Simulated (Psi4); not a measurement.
Br₄Ta, charge +1, triplet, geometry from GFN2-xTB of the parent state (such geometries of metal compounds can be far from the true shape) (the multiplicity is a formal guess) (core potentials on Ta); HF/def2-SVP in Psi4.

Here is a job for Psi4.
```
memory 2 GB

molecule {
1 3
  Ta    0.00000000   -0.00000000   -0.00000000
  Br    1.62221601   -0.61570459   -1.73030567
  Br    0.20685615    0.40189462    2.40838657
  Br   -0.51326511    2.28018659   -0.73616754
  Br   -1.31580705   -2.06637663    0.05808664
}

set basis def2-svp
set reference uhf

energy('scf')
print_variables()
```

Problem. Write the output that Psi4 gives for this input, abridged.

Solution. 
```
   => Loading Basis Set <=

    Name: DEF2-SVP
    Role: ORBITAL
    Keyword: BASIS

    !!!  WARNING: ECP capability is in beta. Please check occupations closely.  !!!

         ---------------------------------------------------------
                                   SCF
               by Justin Turney, Rob Parrish, Andy Simmonett
                          and Daniel G. A. Smith
                              UHF Reference
         ---------------------------------------------------------

  ==> Geometry <==

    Molecular point group: c1
    Full point group: C1

    Geometry (in Angstrom), charge = 1, multiplicity = 3:

       Center              X                  Y                   Z               Mass
    ------------   -----------------  -----------------  -----------------  -----------------
         TA           0.000000000000     0.000000001589     0.000000000000   180.947995800000
         BR           1.622216010000    -0.615704588411    -1.730305670000    78.918337600000
         BR           0.206856150000     0.401894621589     2.408386570000    78.918337600000
         BR          -0.513265110000     2.280186591589    -0.736167540000    78.918337600000
         BR          -1.315807050000    -2.066376628411     0.058086640000    78.918337600000

  Running in c1 symmetry.

  Rotational constants: A =      0.01533  B =      0.01533  C =      0.01059 [cm^-1]
  Rotational constants: A =    459.55689  B =    459.55689  C =    317.53139 [MHz]
  Nuclear repulsion = 1376.349183997945147

  Charge       = 1
  Multiplicity = 3
  Electrons    = 152
  Nalpha       = 77
  Nbeta        = 75

  ==> Algorithm <==

  SCF Algorithm Type is DF.
  DIIS enabled.
  MOM disabled.
  Fractional occupation disabled.
  Guess Type is SAD.
  Energy threshold   = 1.00e-06
  Density threshold  = 1.00e-06
  Integral threshold = 1.00e-12

  ==> Primary Basis <==

  Basis Set: DEF2-SVP
    Blend: DEF2-SVP
    Number of shells: 60
    Number of basis functions: 160
    Number of Cartesian functions: 177
    Spherical Harmonics?: true
    Max angular momentum: 3

  Core potential: DEF2-SVP
    Number of shells: 4
    Number of ECP primitives: 10
    Number of ECP core electrons: 60
    Max angular momentum: 3

   => Loading Basis Set <=

    Name: (DEF2-SVP AUX)
    Role: JKFIT
    Keyword: DF_BASIS_SCF

  ==> Integral Setup <==

  SCF_SUBTYPE=INCORE selected. In-core MEM_DF algorithm will be used.
  Using in-core AOs.

  ==> MemDFJK: Density-Fitted J/K Matrices <==

    J tasked:                   Yes
    K tasked:                   Yes
    wK tasked:                   No
    Algorithm:                 Core
    Schwarz Cutoff:           1E-12
    Mask sparsity (%):      17.9688
    Fitting Condition:        1E-10

   => Auxiliary Basis Set <=

  Basis Set: (DEF2-SVP AUX)
    Blend: DEF2-UNIVERSAL-JKFIT
    Number of shells: 285
    Number of basis functions: 1291
    Number of Cartesian functions: 1825
    Spherical Harmonics?: true
    Max angular momentum: 6

  Minimum eigenvalue in the overlap matrix is 7.3094874889E-03.
  Reciprocal condition number of the overlap matrix is 1.7994910206E-03.
    Using symmetric orthogonalization.

  ==> Pre-Iterations <==

  SCF Guess: Superposition of Atomic Densities via on-the-fly atomic UHF (no occupation information).

   -------------------------
    Irrep   Nso     Nmo
   -------------------------
     A        160     160
   -------------------------
    Total     160     160
   -------------------------

  ==> Iterations <==

                           Total Energy        Delta E     RMS |[F,P]|

   @DF-UHF iter SAD: -10337.64431075852917   -1.03376e+04   0.00000e+00
   @DF-UHF iter   1: -10343.58730962377194   -5.94300e+00   1.36925e-02 ADIIS/DIIS
   @DF-UHF iter   2: -10343.33309982175160    2.54210e-01   1.18224e-02 ADIIS/DIIS
   @DF-UHF iter   3: -10344.51792473860587   -1.18482e+00   2.60471e-03 ADIIS/DIIS
   @DF-UHF iter   4: -10344.61988036638832   -1.01956e-01   3.85308e-04 ADIIS/DIIS
   @DF-UHF iter   5: -10344.62643637849760   -6.55601e-03   1.80482e-04 ADIIS/DIIS
   @DF-UHF iter   6: -10344.62955893556682   -3.12256e-03   1.36993e-04 ADIIS/DIIS
   @DF-UHF iter   7: -10344.63319235228664   -3.63342e-03   1.26526e-04 ADIIS/DIIS
   @DF-UHF iter   8: -10344.63520891218468   -2.01656e-03   1.19433e-04 ADIIS/DIIS
   @DF-UHF iter   9: -10344.63976195780015   -4.55305e-03   9.47609e-05 DIIS
   @DF-UHF iter  10: -10344.64264107457529   -2.87912e-03   6.76219e-05 DIIS
   @DF-UHF iter  11: -10344.64375540152651   -1.11433e-03   5.76781e-05 DIIS
   @DF-UHF iter  12: -10344.64394537450244   -1.89973e-04   5.67803e-05 DIIS
   @DF-UHF iter  13: -10344.64460261140266   -6.57237e-04   4.05143e-05 DIIS
   @DF-UHF iter  14: -10344.64520243206425   -5.99821e-04   3.94806e-05 DIIS
   @DF-UHF iter  15: -10344.64550738711841   -3.04955e-04   3.80031e-05 DIIS
   @DF-UHF iter  16: -10344.64562402798401   -1.16641e-04   3.95689e-05 DIIS
   @DF-UHF iter  17: -10344.64538207412807    2.41954e-04   3.71295e-05 DIIS
   @DF-UHF iter  18: -10344.64513860274747    2.43471e-04   2.60687e-05 DIIS
   @DF-UHF iter  19: -10344.64512639494933    1.22078e-05   1.99069e-05 DIIS
   @DF-UHF iter  20: -10344.64516417486448   -3.77799e-05   1.37488e-05 DIIS
   @DF-UHF iter  21: -10344.64519502424082   -3.08494e-05   1.04498e-05 DIIS
   @DF-UHF iter  22: -10344.64523102905514   -3.60048e-05   8.64885e-06 DIIS
   @DF-UHF iter  23: -10344.64524097936555   -9.95031e-06   7.13545e-06 DIIS
   @DF-UHF iter  24: -10344.64526208744428   -2.11081e-05   4.94891e-06 DIIS
   @DF-UHF iter  25: -10344.64527472961890   -1.26422e-05   3.05059e-06 DIIS
   @DF-UHF iter  26: -10344.64527854842891   -3.81881e-06   1.86916e-06 DIIS
   @DF-UHF iter  27: -10344.64527929347787   -7.45049e-07   1.09317e-06 DIIS
   @DF-UHF iter  28: -10344.64527950051161   -2.07034e-07   7.43634e-07 DIIS
  Energy and wave function converged.

  ==> Post-Iterations <==

   @Spin Contamination Metric:   8.899372636E-02
   @S^2 Expected:                2.000000000E+00
   @S^2 Observed:                2.088993726E+00
   @S   Expected:                1.000000000E+00
   @S   Observed:                1.000000000E+00

    Orbital Energies [Eh]
    ---------------------

    Alpha Occupied:

[...]
    Alpha Virtual:

[...]
    Beta Occupied:

[...]
    Beta Virtual:

[...]
     160A    642.763701

    Final Occupation by Irrep:
              A
    DOCC [    75 ]
    SOCC [     2 ]
    NA   [    77 ]
    NB   [    75 ]

  @DF-UHF Final Energy: -10344.64527950051161

   => Energetics <=

    Nuclear Repulsion Energy =           1376.3491839979451470
    One-Electron Energy =              -17142.6633973497227998
    Two-Electron Energy =                5421.6689338512669565
    Total Energy =                     -10344.6452795005097869

  UHF NO Occupations:
  HONO-2 :   75  A 1.9601395
  HONO-1 :   76  A 1.0000000
  HONO-0 :   77  A 1.0000000
  LUNO+0 :   78  A 0.0398605
  LUNO+1 :   79  A 0.0012914
  LUNO+2 :   80  A 0.0011758
  LUNO+3 :   81  A 0.0007172

Computation Completed

Properties will be evaluated at   0.000000,   0.000000,   0.000000 [a0]

Properties computed using the SCF density matrix

 Multipole Moments:

 ------------------------------------------------------------------------------------
     Multipole            Electronic (a.u.)      Nuclear  (a.u.)        Total (a.u.)
 ------------------------------------------------------------------------------------

 L = 1.  Multiply by 2.5417464519 to convert [e a0] to [Debye]
 Dipole X            :          0.5361086           -0.0000000            0.5361086
 Dipole Y            :          0.8023932           -0.0000002            0.8023930
 Dipole Z            :         -1.1923134            0.0000000           -1.1923134
 Magnitude           :                                                    1.5339030

 ------------------------------------------------------------------------------------

  Variable Map:
  ----------------------------------------------------------------------------
[...]
  Array Variable Map:
  ----------------------------------------------------------------------------
[...]
[...]
```
